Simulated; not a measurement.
The iron ion Fe2+, 24 electrons, occupied as [Ar] 3d5 4f1 (not the ground configuration). Calculated with a radial shooting solver on a logarithmic mesh with Libxc functionals: non-relativistic Kohn-Sham, PW91, spin-unpolarised, spherical densities, point nucleus.

Unscreened Slater integrals over Kohn-Sham orbitals (hartree). Empty in this configuration: 4s.

F0(4f,4f): 0.15481
F2(4f,4f): 0.085843
F4(4f,4f): 0.057207
F6(4f,4f): 0.042293
F0(4f,3d): 0.19418
F2(4f,3d): 0.013716
F4(4f,3d): 0.0033939
G1(4f,3d): 0.0032045
G3(4f,3d): 0.0018088
G5(4f,3d): 0.0012320
F0(4f,3p): 0.19429
F2(4f,3p): 0.0098798
G2(4f,3p): 0.00080286
G4(4f,3p): 0.00051367
F0(4f,3s): 0.19430
G3(4f,3s): 0.00045442
F0(4f,4s): 0.19144
G3(4f,4s): 0.021548
F0(3d,3d): 0.93545
F2(3d,3d): 0.43702
F4(3d,3d): 0.27271
F0(3d,3p): 0.99305
F2(3d,3p): 0.47278
G1(3d,3p): 0.58477
G3(3d,3p): 0.35585
F0(3d,3s): 1.0115
G2(3d,3s): 0.44458
F0(3d,4s): 0.48448
G2(3d,4s): 0.058113
F0(3p,3p): 1.0654
F2(3p,3p): 0.53428
F0(3p,3s): 1.0859
G1(3p,3s): 0.72048
F0(3p,4s): 0.49333
G1(3p,4s): 0.036109
F0(3s,3s): 1.1083
F0(3s,4s): 0.49542
G0(3s,4s): 0.026165
F0(4s,4s): 0.38744

Derived for the open shells (J is the average intra-shell exchange parameter used in DFT+U). 3d: Racah B = F2/49 - 5 F4/441 = 0.005827 hartree, C = 35 F4/441 = 0.02164 hartree, C/B = 3.71, F4/F2 = 0.624, J = (F2 + F4)/14 = 0.05070 hartree. 4f: F4/F2 = 0.666, F6/F2 = 0.493, J = (286 F2 + 195 F4 + 250 F6)/6435 = 0.007192 hartree.

Cost: the run behind this took 0.13 s (wall time) on one thread (processor not recorded).
